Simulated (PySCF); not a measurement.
29Si chemical shifts

Computed data (PySCF): geometry from GFN2-xTB, σ from GIAO-PBE0/pcSseg-1. In vacuum, equivalent nuclei averaged, relativity neglected, one computed conformer.

Shieldings were converted by a linear fit to measured shifts: 29Si (scatter 8.9 ppm rms, 25.8 ppm with the 6 outliers that the fit left out vs TMS, solution or neat liquid). Occasional misses reach two or three times the rms, and more in compound classes unlike the fitted ones.

(1) Give the 29Si shifts of `CC(C)O[Si@H](O[SiH3])[SiH2]Cl`, `COC[Si@@H](N)C[SiH2][SiH3]`, `C[SiH](C)n1nccc1C#N`, `O=[P@@]1(C2CC2)C=C([SiH3])CC1`.

(2) Order these by 29Si shift, lowest first.
A. [SiH3]c1nnncc1C1CC1
B. CO[C@@H]1O[C@@H](C)[Si@@H]1SC
C. C[C@@H]1C[C@]12C[C@@H]2S[SiH3]

Results:

(1) 
```json
{"compound": "[CH3:1][CH:2]([CH3:3])[O:4][Si@H:5]([O:6][SiH3:7])[SiH2:8][Cl:9]", "environment": "Si5: silicon bonded to 2 O, Si, H", "δ (ppm)": "-33.8"}
{"compound": "[CH3:1][CH:2]([CH3:3])[O:4][Si@H:5]([O:6][SiH3:7])[SiH2:8][Cl:9]", "environment": "Si7: silicon bonded to O, 3 H", "δ (ppm)": "-43.1"}
{"compound": "[CH3:1][CH:2]([CH3:3])[O:4][Si@H:5]([O:6][SiH3:7])[SiH2:8][Cl:9]", "environment": "Si8: silicon bonded to Cl, Si, 2 H", "δ (ppm)": "-46.9"}
{"compound": "[CH3:1][O:2][CH2:3][Si@@H:4]([NH2:5])[CH2:6][SiH2:7][SiH3:8]", "environment": "Si4: silicon bonded to 2 C, N, H", "δ (ppm)": "-19.4"}
{"compound": "[CH3:1][O:2][CH2:3][Si@@H:4]([NH2:5])[CH2:6][SiH2:7][SiH3:8]", "environment": "Si7: silicon bonded to C, Si, 2 H", "δ (ppm)": "-73.2"}
{"compound": "[CH3:1][O:2][CH2:3][Si@@H:4]([NH2:5])[CH2:6][SiH2:7][SiH3:8]", "environment": "Si8: silicon bonded to Si, 3 H", "δ (ppm)": "-103.1"}
{"compound": "C[SiH](C)n1nccc1C#N", "environment": "silicon bonded to 2 C, N, H", "δ (ppm)": "-1.3"}
{"compound": "O=[P@@]1(C2CC2)C=C([SiH3])CC1", "environment": "silicon bonded to C, 3 H", "δ (ppm)": "-68.2"}
```

(2) A (-66.9 ppm, silicon bonded to C, 3 H), C (-53.5 ppm, silicon bonded to S, 3 H), B (-0.1 ppm, silicon bonded to 2 C, S, H, in a 4-membered ring).

Timing: 7 timed runs behind this (PBE0/pcSseg-1 NMR shielding; inputs of 19 to 23 atoms) needed 24 s to 3.5 min of wall time each (median 72 s), on one thread of various AMD EPYC, Arm Neoverse and Intel Xeon processors. The hosts were shared, so the times are rough.
